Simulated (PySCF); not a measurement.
The aim was a calculation of C₃H₆AlBrO, singlet, at a GFN2-xTB geometry (such geometries of metal compounds can be far from the true shape) with PySCF with CASSCF(10,9)/STO-3G.

Input for PySCF:
```python
from pyscf import gto, scf, mcscf
import numpy

mol = gto.M(
    atom='''
Al   -0.23075378   -0.11278670   -0.34300327
Br    0.79451115    1.05131146    1.29916479
C    -1.31138801    0.84565747   -1.68893404
C    -1.93091218    0.19565328   -2.66903097
H    -1.41244207    1.92928204   -1.64284436
H    -2.52949778    0.69293231   -3.42122496
H    -1.86354205   -0.87923236   -2.76036018
O    -0.04624432   -1.74638959   -0.37248171
C     0.08030355   -3.13825895   -0.44454285
H     0.38042983   -3.43052236   -1.45306651
H     0.83478351   -3.48072064    0.26661414
H    -0.87588830   -3.60860744   -0.20594237
''',
    basis='sto-3g',
    verbose=4,
)

mf = scf.RHF(mol)
mf.kernel()
mc = mcscf.CASSCF(mf, 54, 10)
mc.fix_spin_(ss=0.0)
mc.kernel()
occ = numpy.linalg.eigvalsh(mc.fcisolver.make_rdm1(mc.ci, mc.ncas, mc.nelecas))[::-1]
ss = mc.fcisolver.spin_square(mc.ci, mc.ncas, mc.nelecas)[0]
print('natural occupations', occ.round(4), ' <S^2>', round(ss, 4))
```

What the program printed (banner, timings and long lists left out):

```
method = RHF
initial guess = minao
damping factor = 0
level_shift factor = 0
DIIS = <class 'pyscf.scf.diis.CDIIS'>
diis_start_cycle = 1
diis_space = 8
diis_damp = 0
SCF conv_tol = 1e-09
SCF conv_tol_grad = None
SCF max_cycles = 50
direct_scf = True
direct_scf_tol = 1e-13
Set gradient conv threshold to 3.16228e-05
Initial guess from minao.
init E= -2970.03677039006
  HOMO = -0.346869959457176  LUMO = -0.020004103290352  gap/eV = 8.89447
cycle= 1 E= -2973.16261670436  delta_E= -3.13  |g|= 0.562  |ddm|= 4.18
  HOMO = -0.174075970345774  LUMO = 0.24833171610632  gap/eV = 11.49430
cycle= 2 E= -2973.29272273727  delta_E= -0.13  |g|= 0.179  |ddm|= 1.13
  HOMO = -0.260238370236012  LUMO = 0.271157730667793  gap/eV = 14.46002
cycle= 3 E= -2973.30468713912  delta_E= -0.012  |g|= 0.0427  |ddm|= 0.297
  HOMO = -0.28697887149749  LUMO = 0.275709094056427  gap/eV = 15.31152
cycle= 4 E= -2973.30584266194  delta_E= -0.00116  |g|= 0.00677  |ddm|= 0.111
  HOMO = -0.287109614109259  LUMO = 0.273567140501204  gap/eV = 15.25679
cycle= 5 E= -2973.30588177422  delta_E= -3.91e-05  |g|= 0.00241  |ddm|= 0.0191
  HOMO = -0.287493085705362  LUMO = 0.273639128605533  gap/eV = 15.26919
cycle= 6 E= -2973.30588626607  delta_E= -4.49e-06  |g|= 0.000653  |ddm|= 0.00689
  HOMO = -0.287580696100629  LUMO = 0.273738469745938  gap/eV = 15.27427
cycle= 7 E= -2973.30588665372  delta_E= -3.88e-07  |g|= 0.000356  |ddm|= 0.0018
  HOMO = -0.287610457605497  LUMO = 0.273718002866971  gap/eV = 15.27453
cycle= 8 E= -2973.3058867079  delta_E= -5.42e-08  |g|= 6.06e-05  |ddm|= 0.000753
  HOMO = -0.287604698886965  LUMO = 0.273710924981401  gap/eV = 15.27418
cycle= 9 E= -2973.30588671084  delta_E= -2.94e-09  |g|= 1.43e-05  |ddm|= 0.000165
  HOMO = -0.287603479226301  LUMO = 0.273713082112561  gap/eV = 15.27420
cycle= 10 E= -2973.30588671099  delta_E= -1.49e-10  |g|= 1.84e-06  |ddm|= 4.13e-05
  HOMO = -0.287603126518637  LUMO = 0.273712708042231  gap/eV = 15.27418
Extra cycle  E= -2973.30588671098  delta_E= 1.59e-11  |g|= 6.99e-07  |ddm|= 4.54e-06
converged SCF energy = -2973.30588671098
Traceback (most recent call last):
  File "input.py", line 27, in <module>
  File "site-packages/pyscf/mcscf/mc1step.py", line 870, in kernel
  File "site-packages/pyscf/mcscf/casci.py", line 878, in check_sanity
AssertionError
```

Question: Diagnose this run.

Answer: The active space reaches past the basis. The run stops with an error: `AssertionError`. Mend: 9 orbitals.
```diff
 mf.kernel()
-mc = mcscf.CASSCF(mf, 54, 10)
+mc = mcscf.CASSCF(mf, 9, 10)
 mc.fix_spin_(ss=0.0)
```
The mended run converges to -2973.39645 Eh.
